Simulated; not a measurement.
A nucleus of charge 95.75 with 95 electrons, 95 electrons, occupied as [Rn] 5f7 7s2.

Method: Dirac Kohn-Sham, BLYP, spin-unpolarised, spherical densities, finite nucleus; open shells fill j = l - 1/2 first; Fermi nuclear charge, rms radius 5.9048 fm; computed with a radial shooting solver on a logarithmic mesh with Libxc functionals.

Energy parts (Ry):
| part | energy |
|---|---|
| total | -62255.8829 |
| kinetic | 77862.2284 |
| electron-nucleus | -162124.3940 |
| Hartree | 23039.9647 |
| exchange-correlation | -1033.6820 |

Orbitals (lengths in bohr, moments of r in powers of bohr):
orbital	occ.	eigenvalue (Ry)	<1/r>	<r>
1s1/2	2	-9374.346	131.7	0.01286
2s1/2	2	-1778.357	33.62	0.05313
2p1/2	2	-1719.550	33.64	0.04273
2p3/2	4	-1375.746	23.87	0.05349
3s1/2	2	-455.0366	12.18	0.1385
3p1/2	2	-427.7025	12.10	0.1298
3p3/2	4	-347.6604	9.514	0.1490
3d3/2	4	-304.0964	9.419	0.1282
3d5/2	6	-288.2289	8.919	0.1338
4s1/2	2	-118.9770	5.228	0.3000
4p1/2	2	-106.4021	5.122	0.2975
4p3/2	4	-85.11288	4.234	0.3350
4d3/2	4	-65.04674	4.058	0.3301
4d5/2	6	-61.18464	3.882	0.3411
4f5/2	6	-34.76232	3.630	0.3266
4f7/2	8	-33.72174	3.564	0.3319
5s1/2	2	-27.26259	2.350	0.6173
5p1/2	2	-22.21062	2.239	0.6387
5p3/2	4	-16.92205	1.904	0.7185
5d3/2	4	-9.48974	1.684	0.7949
5d5/2	6	-8.70120	1.615	0.8227
5f5/2	6	-0.82950	1.084	1.241
5f7/2	1	-0.73203	1.051	1.284
6s1/2	2	-4.36735	0.9863	1.359
6p1/2	2	-2.87964	0.8744	1.515
6p3/2	4	-2.03123	0.7295	1.770
7s1/2	2	-0.63176	0.3477	3.611

The highest occupied level is 7s1/2 at -8.596 eV. Summed over all electrons, <r^2> = 82.17 bohr^2, which gives a Langevin (diamagnetic) susceptibility term of -65.1 x 10^-6 cm^3/mol. The electron density at the nucleus is 8.409e+06 e/bohr^3. The density falls to 0.001 e/bohr^3 at r = 4.90 bohr.

Run time: the run behind this needed 0.22 s on one thread (processor not recorded).
